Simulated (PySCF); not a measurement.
Highest occupied level (eV) of eight silicon and germanium compounds: PBE beside PBE0, computed with PySCF for isolated molecules in the bases named; differences from unrounded values. The eight are the first of their class met in an unordered collection, after screening for sound electronic states; none was chosen by its value. Each molecule has one DFT geometry for both levels.

| molecule | basis | PBE0 | PBE | difference |
|---|---|---|---|---|
| F2H5NSi2, SMILES F[SiH]([SiH2]N)F | def2-TZVP | -7.43 | -6.12 | 1.31 |
| BrFH2O2Si, SMILES O[Si](O)(F)Br | def2-TZVP | -8.83 | -7.45 | 1.38 |
| C4H5ClSi, SMILES C(#C)/C=C\[SiH2]Cl | def2-TZVP | -7.53 | -6.49 | 1.03 |
| C3H5ClOSi, SMILES Cl[Si@@H]1C=COC1 | def2-TZVP | -7.12 | -5.94 | 1.18 |
| Si(F)2(Br)(NH2) (BrF₂H₂NSi), SMILES Br[Si](N)(F)F | def2-TZVP | -8.36 | -6.91 | 1.45 |
| C2H5FOSi, SMILES C=C[SiH](O)F | def2-TZVP | -8.36 | -7.20 | 1.16 |
| C3H10ClNSi, SMILES CN[C@@H](C)[SiH2]Cl | def2-TZVP | -6.59 | -5.26 | 1.33 |
| CH5ClFNOSi, SMILES [Si](F)(N)(Cl)OC | def2-TZVP | -8.32 | -6.77 | 1.55 |

PBE lies below PBE0 in 0 and above it in 8 of the eight; the mean signed difference is 1.30 and the largest 1.55 eV.
